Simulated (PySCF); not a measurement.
NICS in isomers of C9H13N.

Definitions: NICS(0) = −σiso at the ring centroid; NICS(1) = −σiso and NICS(1)zz = −σzz at ±1 Å along the ring normal z. Level: GIAO PBE0/pcSseg-1 (PySCF, non-relativistic, gas phase) on the GFN2-xTB geometries, one conformer each. Atom numbers follow the mapped SMILES.

**Question.** Order these rings by mean NICS(1)zz, lowest (most negative) first (ppm).
A. ring C3–C4–C5–N6–C10 in `[CH:1]#[C:2][C@@H:3]1[CH2:4][CH2:5][N:6]2[CH2:7][CH2:8][CH2:9][C@@H:10]12`
B. ring C2–C3–C4–C5–C6–C7 in `[CH3:1][c:2]1[cH:3][cH:4][cH:5][cH:6][c:7]1[N:8]([CH3:9])[CH3:10]`
C. ring C7–C8–C9–C10 in `[N:1]#[C:2][C@@H:3]1[CH2:4][CH2:5][CH2:6][C@@H:7]2[CH2:8][CH2:9][C@H:10]12`
D. ring C3–C4–C5–C6–C7–C8 in `[N:1]#[C:2][C@@H:3]1[C@@H:4]2[CH2:5][CH2:6][CH2:7][C@H:8]1[CH2:9][CH2:10]2`
E. ring C5–C6–C7–C8–C9–C10 in `[CH3:1][CH2:2][N:3]([CH3:4])[c:5]1[cH:6][cH:7][cH:8][cH:9][cH:10]1`

**Answer.** B (-26.8), E (-25.7), A (-2.8), D (-1.6), C (2.4).

```tsv
SMILES	ring	NICS(0)	NICS(1)	NICS(1)zz	HOMA	rms pucker (Å)	ring atoms with four or more neighbours
Cc1ccccc1N(C)C	6-membered carbocycle; formal bonds all aromatic	-8.9	-11.1	-26.8	0.99	0.01	0
CCN(C)c1ccccc1	6-membered carbocycle; formal bonds all aromatic	-8.4	-10.5	-25.7	0.98	0.00	0
C#C[C@@H]1CCN2CCC[C@@H]12	5-membered ring with N; formal bonds all single	-7.9	-4.2	-2.8	–	0.18	4
N#C[C@@H]1[C@@H]2CCC[C@H]1CC2	6-membered carbocycle; formal bonds all single	-4.7	-4.5	-1.6	–	0.27	6
N#C[C@@H]1CCC[C@@H]2CC[C@@H]21	4-membered carbocycle; formal bonds all single	-2.4	-1.6	2.4	–	0.12	4
```

NICS(0) gives the same order. The isotropic NICS(1) gives another order. HOMA uses Krygowski's 1993 parameters; it is left out where a ring has a four-coordinate atom, a triple bond, no multiple bond or a kind of bond without parameters. NICS(1) and NICS(1)zz are means over the two faces.

Cost: 5 timed runs behind this (PBE0/pcSseg-1 NMR shielding; inputs of 23 atoms) needed 57 s to 2.4 min of wall time each (median 81 s), on one thread of Intel Xeon Platinum 8259CL (where recorded). Some hosts were shared, so the times are rough.
